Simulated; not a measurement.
Species: H$_{2}$SiO, charge 0, singlet. This is hydroxysilylene, HSiOH, in its cis form (SMILES [SiH]O), not silanone. Its ground state is a singlet.
B3LYP-D3(BJ)/def2-TZVP minimum from the program:
```
O
H 1 0.9627
Si 1 1.6589 2 119.68
H 3 1.5455 1 97.97 2 0.00
```

Total energies in cc-pV(T+d)Z, 12 correlated electrons, 6 frozen orbitals. UHF or UKS for unpaired electrons; spin-orbit terms are left out. Correlated methods leave the cores frozen. No relativity. The restricted determinant of H2OSi (O[SiH], singlet) is unstable towards broken spin symmetry in at least one set run.

```
method    program  energy (Eh)  minus CCSDT(Q) (mEh)
--------  -------  -----------  --------------------
HF        unnamed   -364.99561                382.79
MP2       unnamed   -365.34389                 34.51
CCSD      unnamed   -365.36388                 14.52
CCSD(T)   unnamed   -365.37714                  1.26
CCSDT(Q)  unnamed   -365.37840                  0.00
```

Rough core times of the program's runs on a shared machine: CCSD(T) under 20 s, CCSDT(Q) 4 min.
